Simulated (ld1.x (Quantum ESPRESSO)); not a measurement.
**Ti (Z = 22): PAW pseudisation with LDA (PZ), scalar-relativistic reference atom.**

titanium (Ti), PAW, made with ld1.x (Quantum ESPRESSO) 7.5 (LDA (PZ), scalar-relativistic). Core [Ar], reference 3d3 4s1 4p0. Waves: 4s (bound): rcut 2.00, rcutus 2.55 bohr; 4s channel at 0.6 Ry: rcut 2.00, rcutus 2.55 bohr; 4p (bound, empty): rcut 3.95, rcutus 4.80 bohr; 4p channel at 4.55 Ry: rcut 3.95, rcutus 4.80 bohr; 3d (bound): rcut 1.30, rcutus 1.75 bohr; 3d channel at 0.65 Ry: rcut 1.30, rcutus 1.75 bohr. Local part: all-electron potential smoothed inside 1.75 bohr (lloc = -2). Core correction: Bessel-smoothed model core, default radius (core density twice the valence density). Augmentation charge: BESSEL, radius 1.35 bohr.

All-electron outer shells of the reference configuration (LDA (PZ), scalar-relativistic, ld1.x):

| shell | level (eV) | outermost node (bohr) | outermost maximum (bohr) |
| --- | --- | --- | --- |
| 3s | -58.94 | 0.40 | 0.87 |
| 3p | -35.61 | 0.37 | 0.90 |
| 4s | -3.88 | 1.26 | 3.03 |
| 3d | -2.09 | – | 1.01 |
| 4p | -1.19 | 1.42 | 4.14 |

Question: Does this generation succeed?

Answer: No. ld1.x (Quantum ESPRESSO) 7.5 stopped with "new_paw_hamiltonian: negative rho": the pseudo-density turned negative during the self-consistent test, most likely because a state had been found with a wrong node count and its wave set to zero before. Before that it printed "Warning: n=1, l=0 expected 0 nodes, found 1".

The run behind this lasted 0.96 s of wall time on one thread (processor not recorded).
